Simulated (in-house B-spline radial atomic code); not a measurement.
**Es V (Es4+): [Ne] 3s2 (3p1/2)2 (3p3/2)3 3d10 4s2 4p6 4d10 (4f5/2)5 (4f7/2)8 5s2 5p6 5d10 5f11 6s2 6p6 (with a hole in an inner shell)**

Method: Dirac-Kohn-Sham PBE, spherical fractional occupations, Fermi nucleus of rms radius 5.85048 fm. Calculated with a B-spline radial code for spherical atoms.

Screening seen three ways: the hydrogenic charge with the same mean radius, Z_r = [3n² - l(l+1)]/(2<r>), the one with the same energy, Z_e = n√(-2ε), and Slater's rules. Values are occupation-weighted means over j. An effective charge above Z reflects the relativistic contraction of the inner shells.

| shell | electrons | ε (eV) | <r> (bohr) | Z_r | Z_e | Slater |
| --- | --- | --- | --- | --- | --- | --- |
| 1s | 2 | -138810 | 0.0122 | 122.91 | 101.01 | 98.70 |
| 2s | 2 | -26826 | 0.0503 | 119.29 | 88.81 | 94.85 |
| 2p | 6 | -22281 | 0.04771 | 104.80 | 80.94 | 94.85 |
| 3s | 2 | -7035.4 | 0.1312 | 102.90 | 68.22 | 88.10 |
| 3p | 5 | -5856.6 | 0.1345 | 92.92 | 62.24 | 88.10 |
| 3d | 10 | -4561.6 | 0.1257 | 83.53 | 54.93 | 78.85 |
| 4s | 2 | -1931.6 | 0.2816 | 85.23 | 47.66 | 72.10 |
| 4p | 6 | -1507.8 | 0.3032 | 75.86 | 42.11 | 72.10 |
| 4d | 10 | -1058.2 | 0.315 | 66.68 | 35.28 | 60.85 |
| 4f | 13 | -640.53 | 0.3027 | 59.47 | 27.45 | 49.80 |
| 5s | 2 | -481.85 | 0.5687 | 65.94 | 29.76 | 43.20 |
| 5p | 6 | -341.69 | 0.6365 | 57.34 | 25.06 | 43.20 |
| 5d | 10 | -187.77 | 0.7349 | 46.95 | 18.57 | 29.85 |
| 6s | 2 | -103.56 | 1.231 | 43.88 | 16.55 | 13.90 |
| 6p | 6 | -68.905 | 1.494 | 35.47 | 13.50 | 13.90 |
| 5f | 11 | -53.982 | 0.9925 | 31.74 | 9.96 | 19.50 |

The least bound orbital is 5f7/2 at -52.97 eV, while the most diffuse is 6p3/2 (<r> = 1.567 bohr against 1.003 bohr): energy order and size order differ. The part-filled 3p shell lies below the filled 6p shell in orbital energy.

For the 1s electron the small component carries 15.1 % of the norm, the zero-frequency Breit interaction raises the level by 661.2 eV, self-energy by 475.9 eV, and vacuum polarisation lowers it by 133.1 eV.

Time and hardware: the run behind this needed 1.5 s of wall time on one thread (processor not recorded).
